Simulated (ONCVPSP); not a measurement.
# Cutoff test, Cu, ONCV

copper, optimised norm-conserving Vanderbilt (ONCV), made with ONCVPSP 4.0.1 (LDA (Perdew-Zunger), scalar-relativistic). Core [Ne], reference 3s2 3p6 3d10 4s0.5 (charge +0.5). Waves: 3s+4s: rc 1.35 bohr, ncon 5, nbas 9, qcut 9.7 1/bohr, 2 projectors; 3p: rc 0.85 bohr, ncon 4, nbas 9, qcut 18.6 1/bohr, 3 projectors, debl 1.9 Ha; 3d: rc 0.80 bohr, ncon 4, nbas 8, qcut 12.5 1/bohr, 2 projectors, debl 3.1 Ha. Local part: polynomial inside 0.70 bohr (lpopt 4, dvloc0 0 Ha). Core correction: Teter function, fcfact 5, rcfact 1.6.

In the p channel the program set the typed energies aside and used -2.800, 0.250, 2.150 Ha.

For each optimised wave give the share of its norm inside rc, the residual kinetic energy above qcut (Ha) and the cutoffs (Ha) for errors of 10, 1, 0.1 and 0.01 mHa per electron.

| wave | norm inside rc | residual KE | 10 mHa | 1 mHa | 0.1 mHa | 0.01 mHa |
| --- | --- | --- | --- | --- | --- | --- |
| 3s | 0.975 | 6.3e-06 | 14.1 | 31.9 | 39.3 | 45.3 |
| 4s | 0.058 | 4.1e-06 | 9.1 | 25.9 | 37.0 | 44.0 |
| 3p | 0.682 | 1.1e-08 | 51.0 | 92.1 | 115.7 | 134.2 |
| p projector 2 | 0.043 | 1.3e-09 | 26.1 | 58.4 | 95.7 | 118.9 |
| p projector 3 | 0.033 | 1.1e-08 | 27.5 | 61.1 | 96.7 | 118.8 |
| 3d | 0.454 | 2.0e-02 | 109.3 | 339.5 | 394.1 | 609.3 |
| d projector 2 | 0.052 | 6.8e-03 | 74.9 | 121.0 | 240.5 | 463.9 |

The occupied waves need 339 Ha and 394 Ha for 1 and 0.1 mHa. 1 of 4 tests not solved or not reliable.

The ONCVPSP run behind this took 4.7 s on one thread (processor not recorded).
